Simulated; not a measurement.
Kinetic energies: the exact non-interacting value of the Kohn-Sham orbitals and orbital-free approximations, in hartree. Species: Lu3+ [Xe] 4f14; Eu [Xe] 4f7 6s2; Pt60+ [Ar]; Cd+ [Kr] 4d10 5s1; No+ [Rn] 5f14 7s1. Method: non-relativistic Kohn-Sham, exchange-only B88, spin-polarised, spherical densities, point nucleus; computed with a radial shooting solver on a logarithmic mesh with Libxc functionals. Every spin shell is full or empty, so the densities are truly spherical. Functionals are evaluated on that one density, not self-consistently.

functional         Lu3+       Eu    Pt60+      Cd+      No+
exact           13851.2  10423.9  13525.9  5464.91  32789.7
Thomas-Fermi      13178   9901.0    12615   5172.4    31394
von Weizsacker   5111.9   4012.3   6355.1   2301.4    10692
TF + vW           18290    13913    18970   7473.9    42086
TF + vW/9         13746    10347    13321   5428.1    32582
TF + vW/5         14200    10703    13886   5632.7    33532
LC94              13845    10423    13421   5469.0    32803
revAPBEK          13870    10443    13460   5482.0    32847
Perdew 92         13747    10348    13323   5428.6    32584
Thakkar           13740    10348    13353   5434.8    32516
Pearson           13722    10327    13264   5414.4    32540
PG1               15646    11848    15813   6302.4    36495
DePristo-Kress    13817    10403    13411   5460.4    32726
Ernzerhof         13777    10372    13381   5443.7    32642

Run times: 5 timed runs behind this needed 0.12 to 0.38 s of wall time each (median 0.3 s), on one thread (processor not recorded).
